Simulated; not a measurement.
System: C2H9P2Si (charge -1, singlet). It need not be the lowest isomer of its formula. Whether it binds its extra electron was not tested at this geometry. 
Structure (B3LYP-D3(BJ)/def2-TZVP minimum search):
```xyz
14

C     -1.1863    -0.5569    -1.5948
Si     0.0833    -0.1901    -0.2223
C      1.7259     0.1792    -1.1252
P      0.0780    -1.7694     1.2596
P     -0.5014     2.0051     0.3606
H     -1.1984     0.2307    -2.3531
H     -2.1916    -0.6462    -1.1765
H     -0.9421    -1.5052    -2.0809
H      2.0664    -0.7239    -1.6383
H      2.4986     0.4595    -0.4050
H      1.6273     0.9878    -1.8573
H      1.1649    -1.1780     1.9786
H     -1.5390     1.6493     1.2617
H      0.4629     2.1190     1.3988
```
Charge -1, spin multiplicity 1.

Total electronic energies in hartree. Valence correlation only, unless marked. Spin-orbit coupling is left out. No relativistic terms. CBS marks a two-point X^-3 extrapolation of the correlation energy; Hartree-Fock from the larger set. [CCSD(T)-MP2]/basis is that difference in the basis named.

| level | program | energy (Eh) |
|---|---|---|
| HF/6-31G | unnamed code | -1051.21994 |
| BLYP-D3(BJ)/def2-TZVPD | unnamed code + dftd3 | -1053.91634 |
| B3LYP-D4/def2-TZVPD | unnamed code + dftd4 | -1054.04879 |
| PBE0/def2-SVP | unnamed code | -1053.03894 |
| PBE0-D3(BJ)/def2-TZVP | unnamed code + dftd3 | -1053.48472 |
| PBE0-D3(BJ)/def2-TZVPD | unnamed code + dftd3 | -1053.48917 |
| PBE0-D4/def2-TZVPD | unnamed code + dftd4 | -1053.48968 |
| BHLYP-D3(BJ)/def2-TZVPD | unnamed code + dftd3 | -1053.91193 |
| BHLYP/def2-TZVPD | unnamed code | -1053.88932 |
| r2SCAN0-D4/def2-TZVPD | unnamed code + dftd4 | -1053.81431 |
| CAM-B3LYP-D4/def2-TZVPD | unnamed code + dftd4 | -1053.93523 |
| LC-wPBE/def2-TZVPD | unnamed code | -1053.60789 |
| B2GP-PLYP/def2-TZVPD | unnamed code | -1053.34889 |
| B2PLYP-D3(BJ)/def2-TZVPD | unnamed code + dftd3 | -1053.50766 |
| MP2/aug-cc-pV(D+d)Z | unnamed code | -1052.14272 |
| RI-MP2/aug-cc-pV(T+d)Z | unnamed code | -1052.33686 |
| SCS-MP2/STO-3G | unnamed code | -1039.56313 |
| SCS-MP2/6-31G* | unnamed code | -1051.92104 |
| SCS-MP2/cc-pV(D+d)Z | unnamed code | -1052.08370 |
| SCS-MP2/cc-pV(Q+d)Z | unnamed code | -1052.40222 |
| CCSD/6-31G | unnamed code | -1051.63840 |
| CCSD(T)/6-31G* | unnamed code | -1052.01373 |
| RI-MP2/CBS(aug-cc-pV(T+d)Z,aug-cc-pV(Q+d)Z)+[CCSD(T)-MP2]/aug-cc-pV(T+d)Z | unnamed code | -1052.5432 |

Totals of different functionals don't rank their quality; only differences between species are comparable.
